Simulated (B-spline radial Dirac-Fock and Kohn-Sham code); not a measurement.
Photoemission from Lr³⁺ at 2290 eV, detector at θ = 60°, φ = 180°

System: lawrencium as Lr³⁺ in the configuration 1s2 2s2 2p6 3s2 3p6 3d10 4s2 4p6 4d10 4f14 5s2 5p6 5d10 5f14 6s2 6p6. The computed values come from an atomic code on a B-spline grid: Dirac-Hartree-Slater photoionisation with a Latter tail; cross sections with all multipoles, angular parameters from the dipole term and its interference with E2. Thresholds are orbital energies of the model. For linearly polarised light dσ/dΩ = σ/(4π) [1 + β P₂(cos θ) + (δ + γ cos²θ) sin θ cos φ], with θ from the polarisation vector and φ the angle between the beam and the projection of the electron momentum on the plane normal to the polarisation. The dipole factor is 1 + βP₂ and the non-dipole term is the rest of the bracket. Open shells are filled statistically over j.

| subshell | threshold (eV) | σ (kb) | β | γ | δ | dipole factor | non-dipole term | dσ/dΩ (kb/sr) |
| --- | --- | --- | --- | --- | --- | --- | --- | --- |
| 4s | 2180.4 | 15.2 | 0.97 | 1.05 | 0.022 | 0.879 | -0.247 | 0.764 |
| 4p1/2 | 1981.8 | 12.0 | 0.20 | 0.26 | 0.252 | 0.975 | -0.275 | 0.671 |
| 4p3/2 | 1528.8 | 71.7 | 0.80 | 0.42 | 0.069 | 0.901 | -0.152 | 4.27 |
| 4d3/2 | 1213.2 | 105 | 0.68 | 0.14 | 0.036 | 0.915 | -0.062 | 7.10 |
| 4d5/2 | 1133.8 | 156 | 1.05 | 0.10 | 0.021 | 0.869 | -0.039 | 10.3 |
| 4f5/2 | 716.7 | 169 | 0.97 | 0.05 | 0.065 | 0.879 | -0.068 | 10.9 |
| 4f7/2 | 694.0 | 212 | 0.99 | 0.07 | 0.067 | 0.876 | -0.073 | 13.6 |
| 5s | 536.1 | 6.30 | 1.32 | 0.85 | 0.002 | 0.835 | -0.187 | 0.325 |
| 5p1/2 | 451.4 | 5.62 | 1.31 | 0.84 | -0.021 | 0.836 | -0.163 | 0.301 |
| 5p3/2 | 330.2 | 21.9 | 1.26 | 0.32 | -0.005 | 0.842 | -0.065 | 1.36 |
| 5d3/2 | 205.4 | 24.4 | 1.09 | 0.02 | 0.000 | 0.863 | -0.004 | 1.66 |
| 5d5/2 | 187.5 | 34.8 | 1.36 | -0.02 | 0.002 | 0.830 | +0.002 | 2.31 |
| 5f5/2 | 47.39 | 19.0 | 1.13 | 0.15 | 0.063 | 0.859 | -0.087 | 1.17 |
| 5f7/2 | 44.48 | 23.3 | 1.12 | 0.17 | 0.065 | 0.859 | -0.093 | 1.42 |
| 6s | 103.4 | 1.41 | 1.37 | 0.78 | 0.000 | 0.829 | -0.169 | 0.0738 |
| 6p1/2 | 76.86 | 1.10 | 1.42 | 0.74 | -0.028 | 0.823 | -0.135 | 0.0600 |
| 6p3/2 | 56.87 | 3.45 | 1.32 | 0.28 | -0.009 | 0.835 | -0.052 | 0.215 |
